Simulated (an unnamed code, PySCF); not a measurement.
Gas-phase reaction 4 R1 → 3 P1, each structure at its B3LYP-D3(BJ)/def2-SVP stationary point, reached from a drawn start (curvature not checked).
R1, C6H6 (SMILES c1ccccc1) (charge 0, multiplicity 1, Z-matrix in Å and degrees):
```
C
H 1 1.0929
C 1 1.3983 2 120.00
H 3 1.0929 1 120.00 2 0.00
C 1 1.3983 2 120.00 3 180.00
H 5 1.0929 1 120.00 2 0.00
C 3 1.3983 4 120.00 1 180.00
H 7 1.0929 3 120.00 4 0.00
C 7 1.3983 8 120.00 3 180.00
H 9 1.0929 7 120.00 8 0.00
C 9 1.3983 10 120.00 7 180.00
H 11 1.0929 9 120.00 10 0.00
```
P1, C8H8 (SMILES C12C3C4C1C1C2C3C41) (charge 0, multiplicity 1, Z-matrix in Å and degrees):
```
C
H 1 1.0977
C 1 1.5679 2 125.26
H 3 1.0977 1 125.26 2 0.00
C 1 1.5679 2 125.26 3 -120.00
H 5 1.0977 1 125.26 2 0.00
C 5 1.5679 6 125.26 1 120.00
H 7 1.0977 5 125.26 6 0.00
C 1 1.5679 2 125.26 3 120.00
H 9 1.0977 1 125.26 2 0.00
C 9 1.5679 10 125.26 7 -120.00
H 11 1.0977 9 125.26 10 0.00
C 5 1.5679 6 125.26 7 120.00
H 13 1.0977 5 125.26 6 0.00
C 13 1.5679 14 125.26 3 -120.00
H 15 1.0977 13 125.26 14 0.00
```

P less R. No zero-point or thermal terms.

Cores are frozen in the correlated methods.

The values were computed with the unnamed code; PySCF for the D3/D4 terms. All values are computed, each at the level named.

### Question
Predict the reaction energy from HF/cc-pVTZ.

### Answer
414.2 kcal/mol

### Question
Give the reaction energy at the level r2SCAN-D3(BJ)/def2-TZVPP.

### Answer
385.0 kcal/mol

### Question
Estimate the reaction energy that CCSD(T)/cc-pVDZ returns for this input.

### Answer
353.5 kcal/mol
